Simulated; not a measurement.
Reaction (cleavage of the B–Si bond): `B[SiH2]CN` + `OB(S)Cl` → `BSB(O)Cl` + `NC[SiH3]`

Computed with an electronic-structure code on PBE0-D4/def2-TZVP structures; ΔE is electronic, products minus reactants. CCSD(T)/CBS is the MP2 limit (def2-TZVPP, def2-QZVPP) plus CCSD(T) − MP2 in def2-TZVPP, frozen cores. DFT in def2-TZVPP. HSE06 is defined as in plane-wave codes. One conformer a species, not always the lowest.

| level | ΔE (kcal/mol) |
| --- | --- |
| BHLYP-D4 | -24.0 |
| ωB97M-V | -24.2 |
| PBE0 | -23.2 |
| HSE06 | -23.3 |

Task: What does CCSD(T)/CBS give? (An estimate is asked.)

Result: The calculation gave: -24.1 kcal/mol. The listed levels differ from it by 0.1, -0.1, 0.9, 0.8 kcal/mol.

Largest T1 diagnostic among the species: 0.014.

At CCSD(T), def2-SVP lies −1.6 kcal/mol from the extrapolated value and def2-TZVPP +0.1 kcal/mol. Leaving LDA and LC-ωPBE aside and taking each functional with its dispersion term where it has one, the values, not all of them listed here, spread over 1.3 kcal/mol, from B2PLYP to ωB97X-V. LDA lies −1.5 kcal/mol from PBE without D4. In def2-TZVPP, CCSD(T) changes the Hartree–Fock value by −1.3 kcal/mol (the triples alone add −0.8 kcal/mol) and MP2 changes it by −3.3 kcal/mol.

CCSD(T)/CBS has its own doubt, a few kJ/mol and more with outer-core shells, so smaller differences from it don't rank the levels.

Wall times of runs on species here (6 to 12 atoms): CCSD(T)/def2-SVP single point (4 runs), 1.5 to 5.5 s each; BHLYP-D4/def2-TZVPP single point (4 runs), 2 to 4.3 s each; MP2/def2-QZVPP single point (4 runs), 13 to 35 s each; PBE0-D4/def2-TZVP vibrational analysis (4 runs), 72 s to 3.7 min each. They ran on 2 threads of various Arm Neoverse and Intel Xeon processors (where recorded). Some hosts were shared, and the program was a development build.
